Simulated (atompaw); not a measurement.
# LDA (PW92) PAW (atompaw) dataset for Ag (Z = 47), scalar-relativistic all-electron reference.

atompaw 4.2.0.5 input, output lines left out:

```
Ag 47
LDA-PW scalarrelativistic loggrid 1500 logderivrange -9 5 351
5 5 4 0 0 0
5 0 1
5 1 0
0 0 0
c
c
c
v
v
c
c
v
v
c
v
2
1.55 1.45 1.15 1.00
n
n
y
-0.15
n
custom polynom vanderbiltortho sinc
3 0 ultrasoft
1.00
1.55
1.05
1.55
1.55
1.55
```

All-electron outer shells of the reference configuration (LDA (PW92), scalar-relativistic, ld1.x):

| shell | level (eV) | outermost node (bohr) | outermost maximum (bohr) |
| --- | --- | --- | --- |
| 3p | -557.21 | 0.15 | 0.32 |
| 3d | -358.89 | – | 0.27 |
| 4s | -95.08 | 0.44 | 0.82 |
| 4p | -58.67 | 0.44 | 0.87 |
| 4d | -7.66 | 0.43 | 1.04 |
| 5s | -4.71 | 1.11 | 2.49 |
| 5p | -0.84 | 1.25 | 3.67 |

(1) Estimate the cutoffs (Ry, on a coarse ladder) from which the occupation-weighted sum of valence levels, in a spherical-Bessel basis at the reference potential, stays within 10 and 1 mRy of its value at 400 Ry.

(2) What does a ghost test show?

(3) Is the overlap operator S = 1 + Σ q|β⟩⟨β| positive definite (Bessel basis up to 400 Ry)?

(4) Which valence shell sets the plane-wave cutoff?

Answers

(1) 80 Ry and 140 Ry.

(2) No extra level below or beside the all-electron valence levels (s, p, d, f tested).

(3) Yes: its lowest eigenvalue is 0.16 (s channel).

(4) 4s: its level needs 110 Ry to come within 1 mRy, against 80 Ry for 4p.

Time and hardware: the atompaw run behind this took 3.2 s (wall time) on one thread (processor not recorded).
